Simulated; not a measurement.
Reactions of ClFGaH, SMILES `[F][GaH][Cl]`.

Gas-phase electronic energies from the program, PBE0-D4/def2-TZVP geometries. CCSD(T)/CBS is the MP2 limit (def2-TZVPP, def2-QZVPP) plus CCSD(T) − MP2 in def2-TZVPP, frozen cores. This one scheme is used for every species. DFT in def2-TZVPP. B3LYP here is the variant with VWN-RPA as its local correlation; programs differ in this. Open shells (•) are unrestricted, without spin–orbit coupling. For Br, Ga, Se outer-core shells are correlated without core-valence functions, which leaves a few kJ/mol of doubt a bond. Scalar relativity is left out up to krypton. Each species was taken in one conformer, which may not be the lowest.

| reaction | B3LYP-D4 (kJ/mol) | RPA@PBE/def2-TZVPP (kJ/mol) | CCSD/CBS(def2) (kJ/mol) | CCSD(T)/CBS(def2) (kJ/mol) |
| --- | --- | --- | --- | --- |
| `[F][GaH][Cl]` + CH₃SH → `C[S][GaH][Cl]` + H–F | -5 | -1 | -10 | -14 |
| `[F][GaH][Cl]` + `C=C` → `C=[CH][GaH][F]` + HCl | 119 | 109 | 116 | 114 |
| `[F][GaH][Cl]` + HBr → `[Cl][GaH][Br]` + H–F | -38 | -35 | -46 | -46 |
| `[F][GaH][Cl]` + `C[SeH]` → `C[Se][GaH][F]` + HCl | 10 | 11 | 11 | 8 |
| `[F][GaH][Cl]` + `C[SeH]` → `C[Se][GaH][Cl]` + H–F | -20 | -17 | -27 | -30 |
| `[F][GaH][Cl]` + `F[C](F)F`• → `[F][Ga][Cl]`• + `FC(F)F` | -125 | -124 | -118 | -119 |

Largest T1 diagnostic: 0.016, for `[F][Ga][Cl]`•.

Wall-clock times of runs on species here (2 to 8 atoms): PBE0-D4/def2-TZVPP single point (15 runs), 0.15 to 6 s each on 2 to 4 threads; PBE0-D4/def2-TZVP vibrational analysis (15 runs), 1.2 s to 2.2 min each on 2 to 4 threads, plus one NVIDIA H100 GPU for one of the runs. They ran on various AMD EPYC, Arm Neoverse and Intel Xeon processors (where recorded). Some hosts and some GPUs were shared, and the program was a development build.
